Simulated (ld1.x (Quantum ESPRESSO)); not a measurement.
# Transferability test, TM potential for Cm (Z = 96)

```
Element                 : Cm
Generator               : ld1.x (Quantum ESPRESSO) 7.5
Type                    : norm-conserving Troullier–Martins (Kleinman–Bylander form)
Functional              : PBEsol
Relativity              : fully relativistic
Frozen core             : [Xe] 4f14 5d10 5f7
Valence charge          : 11
Reference configuration : 6s2 6p6 6d1 7s0 7p0 (charge +2)
Partial waves           : 6s (bound): rc 1.40 bohr; 6d (bound): rc 2.70 bohr; 6p (bound): rc 2.45 bohr
Local potential         : the p channel
Core correction         : Bessel-smoothed model core, default radius (core density twice the valence density)
```

Open shells are filled in proportion to 2j + 1 (rel_dist='average').

Energies are relative to the spin-unpolarised reference configuration 6s2 6p6 6d1 7s0 7p0; without spin polarisation the order of configurations can differ from experiment. Not all tests gave a result: 4 of 7 tests not solved or not reliable. Left out of the table: 6s2 6p6 6d1 7s1 7p0 (solver errors, printed error -2.9 eV); 6s2 6p5 6d1 7s2 7p0 (solver errors, printed error -653 eV); 6s2 6p6 6d0 7s2 7p1 (solver errors, printed error -23.7 eV); 6s1 6p6 6d1 7s2 7p0 (solver errors, printed error -29.5 eV). The p channel is local and has no spin–orbit splitting in the pseudo-atom.

| valence configuration | charge | ΔE all-electron (eV) | error AE − PS (meV) |
| --- | --- | --- | --- |
| 6s2 6p6 6d1 7s2 7p0 | 0 | -20.001 | +4245 |
| 6s2 6p6 6d0 7s0 7p0 | +3 | 18.689 | -100 |
| 6s2 6p6 6d1.5 7s1.5 7p0 | 0 | -18.732 | +3308 |

These tests converged, but a pseudo level misses the all-electron one widely, so the file describes the atom poorly there or has found another state: 6s2 6p6 6d1 7s2 7p0: 6p by 11.3 eV (a node warning on the way); 6s2 6p6 6d0 7s0 7p0: 6p by 8.4 eV; 6s2 6p6 6d1.5 7s1.5 7p0: 6p by 10.7 eV.

A Bessel basis up to 400 Ry misses an occupied level by 0.44 Ry, so cutoffs and ghosts were not judged. The potential misses its own reference levels by up to 8.6 eV, so it is not fit for use.

The calculation behind this took 3.5 s on one thread (processor not recorded).
